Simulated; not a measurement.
Reactions of `C[SiH](N)[SeH]`.

Gas-phase electronic energies from the program, PBE0-D4/def2-TZVP geometries. CCSD(T)/CBS is the MP2 limit (def2-TZVPP, def2-QZVPP) plus CCSD(T) − MP2 in def2-TZVPP, frozen cores. This one scheme is used for every species. Elements past krypton have def2 core potentials. For Nb, Se outer-core shells are correlated without core-valence functions, which leaves a few kJ/mol of doubt a bond. Scalar relativity is left out up to krypton. One conformer a species, not always the lowest.

```csv
reaction,CCSD/CBS(def2) (kJ/mol),CCSD(T)/CBS(def2) (kJ/mol)
`C[SiH](N)[SeH]` + `B[SiH2]C[SiH3]` → `B[SiH2][SiH](C)N` + `[SiH3]C[SeH]`,123,120
`C[SiH](N)[SeH]` + `N#CN` → `C[SiH](N)NC#N` + H₂Se,-9,-8
`C[SiH](N)[SeH]` + `[NH]=[Nb]([OH])([OH])[F]` → `C[O][Nb](=[NH])([OH])[F]` + `N[SiH2][SeH]`,93,92
`C[SiH](N)[SeH]` + `[NH2][Al]([Cl])[Cl]` → `[Cl][Al]([Cl])[SeH]` + `C[SiH](N)N`,-16,-16
`C[SiH](N)[SeH]` + `BN=C` → `C=NB[SeH]` + `C[SiH2]N`,19,19
`C[SiH](N)[SeH]` + `NBF` → `C[SiH2]N` + `NB(F)[SeH]`,29,29
```

Largest T1 diagnostic: 0.021, for `[NH]=[Nb]([OH])([OH])[F]`.

Wall times of runs on species here (3 to 15 atoms): PBE0-D4/def2-TZVPP single point (18 runs), 0.45 to 9.5 s each; PBE0-D4/def2-TZVP vibrational analysis (13 runs), 4.5 s to 2.5 min each. They ran on 2 to 4 threads of various AMD EPYC, Arm Neoverse and Intel Xeon processors (where recorded). Some hosts were shared, and the program was a development build.
